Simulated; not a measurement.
The numbers below are computed, except where a source is named.
All-electron atom: Tb2+ in [Kr] 4d10 4f9 5s1 5p6 5d1 (not the ground configuration). Code: a radial shooting solver on a logarithmic mesh with Libxc functionals. Model: scalar-relativistic Kohn-Sham, PBE, spin-polarised, spherical densities, point nucleus; open shells are filled with parallel spins first (spin-orbit coupling, left out, can overturn this in heavy ions).

Radial electron density D(r) = 4 pi r^2 rho(r):

r (bohr)  D(r) (e/bohr)  spin D(r)
0.001861          11.75    0.00518
0.002166          14.75    0.00647
0.002502          18.18    0.00793
0.002913          22.52    0.00974
0.003364          27.35     0.0117
0.003916          33.24     0.0140
0.004522          39.57     0.0165
0.005223          46.53     0.0190
0.00608           54.39     0.0215
0.007022          62.02     0.0237
0.008175          69.84     0.0253
0.009441          76.51     0.0259
0.0109            81.91     0.0252
0.01269           85.66     0.0227
0.01466           86.97     0.0187
0.01707           85.98     0.0130
0.01971           83.26    0.00700
0.02276           79.85    0.00206
0.0265            77.17   0.000169
0.0306            77.26    0.00377
0.03562           81.50     0.0148
0.04114           89.57     0.0314
0.0479            100.6     0.0513
0.05531           110.3     0.0656
0.06388           115.5     0.0685
0.07437           113.4     0.0567
0.08589           105.0     0.0403
0.09999           93.89     0.0417
0.1155            87.37     0.0908
0.1334            88.59      0.210
0.1552            96.31      0.416
0.1793            102.2      0.684
0.2087            98.24       1.06
0.2411            82.77       1.59
0.2806            61.43       2.43
0.3241            47.07       3.51
0.3743            43.97       4.71
0.4357            48.97       5.73
0.5032            52.60       6.16
0.5858            48.80       6.01
0.6766            38.88       5.55
0.7814            27.71       5.06
0.9096            18.86       4.58
1.051             14.10       4.09
1.223             11.33       3.40
1.412             9.224       2.61
1.631             6.943       1.84
1.899             4.533       1.18
2.193             2.658      0.745
2.553             1.332      0.455
2.948            0.6279      0.281
3.432            0.2632      0.158
3.964            0.1088     0.0814
4.578           0.04150     0.0357
5.33            0.01288     0.0120
6.155          0.003425    0.00329
7.165         0.0006316   0.000615

D(r) has 4 maxima, at r = 0.0148, 0.0665, 0.185, 0.507 bohr, and minima at 0.0285, 0.121, 0.363 bohr, inside which lie 1.94, 11.12, 29.41 electrons.

Timing: the run behind this took 0.4 s of wall time on one thread (processor not recorded).
